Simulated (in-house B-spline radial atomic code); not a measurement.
Inner levels of darmstadtium as electrons are removed. A shift is the extra binding of the orbital against the neutral atom ([Rn] 5f14 6d3/2(4) 6d5/2(5) 7s1). The density at the nucleus is averaged over the nuclear charge. Computed with a radial B-spline atomic code at the basis-set limit: Dirac-Hartree-Fock, jj configuration that fills j = l - 1/2 first, finite nuclei.

For ions that NIST doesn't list, the configuration is carried over from the isoelectronic series.

A number in brackets counts the electrons of a j subshell.

| ion | configuration | shift of 4s1/2 (eV) | shift of 5s1/2 (eV) | shift of 3d5/2 (eV) | radius of 4s1/2 (bohr) | radius of 5s1/2 (bohr) | radius of 3d5/2 (bohr) | Σ<r²> (bohr²) | change of density at nucleus (bohr⁻³) |
| --- | --- | --- | --- | --- | --- | --- | --- | --- | --- |
| Ds25+ | [Xe] 4f14 5d10 5f5/2(5) 6s2 | 633.28 | 606.38 | 642.73 | 0.23634 | 0.4655 | 0.11329 | 12.747 | 11783.3 |
| Ds26+ | [Xe] 4f14 5d10 5f5/2(4) 6s2 | 675.57 | 645.02 | 686.73 | 0.23627 | 0.46444 | 0.11328 | 12.162 | 13286.4 |
| Ds27+ | [Xe] 4f14 5d10 5f5/2(3) 6s2 | ? | ? | ? | ? | ? | ? | ? | ? |
| Ds28+ | [Xe] 4f14 5d10 5f5/2(2) 6s2 | 762.53 | 723.99 | 777.45 | 0.23612 | 0.46221 | 0.11326 | 11.055 | 16429 |
| Ds29+ | [Xe] 4f14 5d10 5f5/2(1) 6s2 | 807.17 | 764.31 | 824.15 | 0.23604 | 0.46105 | 0.11326 | 10.531 | 18068.5 |
| Ds30+ | [Xe] 4f14 5d10 5f5/2(1) 6s1 | 842.49 | 797.03 | 860.99 | 0.23604 | 0.46128 | 0.11325 | 9.7469 | 2883.4 |
| Ds31+ | [Xe] 4f14 5d10 5f5/2(1) | 878.21 | 830.07 | 898.29 | 0.23603 | 0.46091 | 0.11324 | 8.9805 | -12798.4 |
| Ds32+ | [Xe] 4f14 5d10 | 924.64 | 871.71 | 947.05 | 0.23594 | 0.45969 | 0.11323 | 8.5092 | -11801.2 |
| Ds33+ | [Xe] 4f14 5d3/2(4) 5d5/2(5) | ? | ? | ? | ? | ? | ? | ? | ? |
| Ds34+ | [Xe] 4f14 5d3/2(4) 5d5/2(4) | ? | ? | ? | ? | ? | ? | ? | ? |
| Ds35+ | [Xe] 4f14 5d3/2(4) 5d5/2(3) | 1071.33 | 1000.04 | 1101.65 | 0.23567 | 0.45536 | 0.11319 | 7.2713 | -7259.2 |
| Ds36+ | [Xe] 4f14 5d3/2(4) 5d5/2(2) | 1121.32 | 1043.56 | 1154.48 | 0.23558 | 0.45391 | 0.11317 | 6.8776 | -5666.5 |

Fill in the row of Ds27+.

shift of 4s1/2 (eV): 718.66; shift of 5s1/2 (eV): 684.23; shift of 3d5/2 (eV): 731.64; radius of 4s1/2 (bohr): 0.23619; radius of 5s1/2 (bohr): 0.46334; radius of 3d5/2 (bohr): 0.11327; Σ<r²> (bohr²): 11.599; change of density at nucleus (bohr⁻³): 14835.2.

Fill in the row of Ds33+.

shift of 4s1/2 (eV): 972.98; shift of 5s1/2 (eV): 914.11; shift of 3d5/2 (eV): 997.93; radius of 4s1/2 (bohr): 0.23585; radius of 5s1/2 (bohr): 0.45825; radius of 3d5/2 (bohr): 0.11322; Σ<r²> (bohr²): 8.0868; change of density at nucleus (bohr⁻³): -10326.4.

Fill in the row of Ds34+.

shift of 4s1/2 (eV): 1021.88; shift of 5s1/2 (eV): 956.88; shift of 3d5/2 (eV): 1049.46; radius of 4s1/2 (bohr): 0.23576; radius of 5s1/2 (bohr): 0.45681; radius of 3d5/2 (bohr): 0.1132; Σ<r²> (bohr²): 7.6743; change of density at nucleus (bohr⁻³): -8812.6.

Timing: 13 timed runs behind this took 0.75 to 1.8 s of wall time each (median 1.2 s), on one thread (processor not recorded).
